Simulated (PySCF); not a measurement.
Species: Mo(C5H4Me)2F2, C₁₂H₁₄F₂Mo (singlet state).
Structure used (PBE0-D3(BJ)/def2-SVP), in Å, numbered top down from 1:
```
atom  x, y, z in Å
Mo1   -0.125   -0.402   -0.052
C2     0.406   -0.080    2.286
C3     1.760    0.306    2.757
C4    -0.614    0.808    1.835
C5    -1.731    0.004    1.431
C6    -1.375   -1.381    1.542
C7    -0.052   -1.398    2.070
H8     2.177   -0.457    3.428
H9     1.734    1.271    3.282
H10    2.414    0.401    1.874
H11   -0.583    1.894    1.905
H12   -2.721    0.383    1.200
H13   -2.012   -2.246    1.372
H14    0.560   -2.290    2.189
C15    0.185    0.591   -2.240
C16    1.484    1.154   -2.689
C17   -0.216   -0.759   -2.356
C18   -1.489   -0.952   -1.744
C19   -1.867    0.330   -1.226
C20   -0.811    1.268   -1.484
H21    1.400    2.232   -2.886
H22    1.840    0.648   -3.597
H23    2.219    0.996   -1.882
H24    0.406   -1.552   -2.765
H25   -2.089   -1.859   -1.772
H26   -2.841    0.582   -0.822
H27   -0.811    2.330   -1.245
F28    1.754    0.204   -0.054
F29    0.879   -2.071   -0.326
```

NICS is the negative of the GIAO shielding at a point without a nucleus: at the ring centre (0) and 1 Å above and below it (1); zz is the component along the ring normal. Level: GIAO B3LYP/pcSseg-1 (def2-TZVP on Mo) (PySCF, non-relativistic apart from core potentials, gas phase) on the PBE0-D3(BJ)/def2-SVP geometry, one conformer. Atoms past krypton carry core potentials. Spin–orbit coupling is left out although an atom past zinc is present.

Ring bond lengths (Å): C2–C4 1.425, C4–C5 1.435, C5–C6 1.435, C6–C7 1.424, C7–C2 1.412; C15–C17 1.413, C17–C18 1.426, C18–C19 1.434, C19–C20 1.436, C20–C15 1.423.

Give the NICS values of each ring in ppm.

```
               ring                   type  NICS(0)  NICS(1), two faces  NICS(1)zz, two faces  rms pucker (Å)  centre to ring atoms, mean (Å)
     C2–C4–C5–C6–C7  5-membered carbocycle    -17.5        -12.6 / -8.9          68.9 / -17.8            0.02                            1.21
C15–C17–C18–C19–C20  5-membered carbocycle    -17.5        -12.6 / -8.9          69.3 / -17.7            0.02                            1.21
```

What can be read from them?

- C2–C4–C5–C6–C7: mean NICS(1)zz 25.5 ppm, deshielded. C2, C4, C5, C6, C7 have four or more neighbours, so the value isn't read as a sign of a π ring current. Mo1, outside the ring, lies only 0.97 Å from a NICS(1) probe, which then mostly feels that atom. The two faces differ by 86.7 ppm, so no symmetry operation interchanges them. NICS(0) lies 7 ppm below the mean NICS(1).
- C15–C17–C18–C19–C20: mean NICS(1)zz 25.8 ppm, deshielded. C15, C17, C18, C19, C20 have four or more neighbours, and the NICS criterion for π rings isn't applied. Mo1, outside the ring, lies only 0.97 Å from a NICS(1) probe, which then mostly feels that atom. The two faces differ by 87.0 ppm, so no symmetry operation interchanges them. NICS(0) lies 7 ppm below the mean NICS(1).

At the second NICS(1) probe listed for ring C15–C17–C18–C19–C20, 1 Å off the ring, what do the in-plane components average?

The isotropic value is a third of the trace: (3 × -8.9 − (-17.7))/2 = -4.5 ppm.

How do the values depend on the level or the medium?

| level | NICS(0), C2–C4–C5–C6–C7 | mean NICS(1)zz, C2–C4–C5–C6–C7 | NICS(0), C15–C17–C18–C19–C20 | mean NICS(1)zz, C15–C17–C18–C19–C20 |
| --- | --- | --- | --- | --- |
| B3LYP/pcSseg-1 (def2-TZVP on Mo), gas | -17.5 | 25.5 | -17.5 | 25.8 |
| PBE0/pcSseg-1 (def2-TZVP on Mo), gas | -17.7 | 25.7 | -17.7 | 26.0 |

The geometry is the same throughout.

Hardware: 2 threads, Intel Xeon 6975P-C (x86_64), no GPU, on a shared host. Cost: 80 s wall, 3.0 min CPU, 2.9 GiB resident at most. This is the whole shielding run at B3LYP/pcSseg-1 (def2-TZVP on Mo), SCF included.
